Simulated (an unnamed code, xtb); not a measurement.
## CH3FGaO+: which of two structures lies lower

We compare I, a singlet given by its coordinates, with II, a singlet given by its coordinates. Both are gas-phase species (loosely bound parts included), relaxed with r2SCAN-D4/def2-SVP.

I (Å):

| atom | x (Å) | y (Å) | z (Å) |
| --- | --- | --- | --- |
| C | 2.2661 | 0.6183 | 0.5733 |
| F | 2.9205 | -0.0706 | 1.5715 |
| Ga | 1.0517 | -1.5877 | 2.2257 |
| O | 0.9908 | 0.0053 | 0.5947 |
| H | 0.3714 | 0.3696 | -0.0622 |
| H | 2.7895 | 0.4463 | -0.3804 |
| H | 2.2156 | 1.6833 | 0.8494 |

Close contacts (Å): C1–F2 1.38, C1–O4 1.42, Ga3–O4 2.28, C1–H6 1.10, C1–H7 1.10, O4–H5 0.97.

II (Å):

```yaml
atoms:
  - { symbol: C, position_ang: [-0.4328, -0.2485, 1.2776] }
  - { symbol: F, position_ang: [1.1228, -0.4599, 0.8280] }
  - { symbol: Ga, position_ang: [3.0227, -0.1238, 0.2331] }
  - { symbol: O, position_ang: [-1.1269, 0.0610, 0.2182] }
  - { symbol: H, position_ang: [-1.4440, -0.7238, -0.2606] }
  - { symbol: H, position_ang: [-0.5843, -1.2315, 1.7418] }
  - { symbol: H, position_ang: [-0.2985, 0.5982, 1.9580] }
```

Close contacts (Å): C1–F2 1.63, C1–O4 1.30, F2–Ga3 2.02, C1–H6 1.10, C1–H7 1.09, O4–H5 0.97.

Problem. Which of the two would you expect CCSD(T)/def2-TZVP electronic energies to favour?

Solution. Structure I; the calculation gives E(II) − E(I) = +1.72 kcal/mol.

The same difference at several levels:

| level | geometry | E(II) − E(I) (kcal/mol) | departure from the last row (kcal/mol) | job, with rough time for the two |
| --- | --- | --- | --- | --- |
| r2SCAN-D4/def2-SVP | r2SCAN-D4/def2-SVP | +0.14 | −1.58 | optimisation, 38 s |
| HF/def2-TZVP | r2SCAN-D4/def2-SVP | +1.45 | −0.27 | part of the CCSD(T) run |
| MP2/def2-TZVP | r2SCAN-D4/def2-SVP | +1.85 | +0.13 | part of the CCSD(T) run |
| CCSD(T)/def2-TZVP | r2SCAN-D4/def2-SVP | +1.72 |  | single point, 68 s |

r2SCAN-D4/def2-SVP finds them nearly level. The largest departure from CCSD(T)/def2-TZVP is that of r2SCAN-D4/def2-SVP, 1.58 kcal/mol. Levels run at GFN2-xTB geometries aren't shown.

With harmonic frequencies from r2SCAN-D4/def2-SVP (ideal gas, rigid rotor, one conformer each, 600 K, 1 atm): on the last row, ΔE + ΔZPE = +1.68 kcal/mol. A mode under 50 cm⁻¹ makes harmonic enthalpies and free energies unreliable, so none is given.

The correlated steps freeze 12 core orbitals; the filled d shell of Ga is correlated, in a basis made for valence electrons. Codes used: unnamed code; the last row on 2 threads of Intel(R) Xeon(R) Platinum 8259CL CPU @ 2.50GHz (Skylake/Cascade Lake) on a shared host.
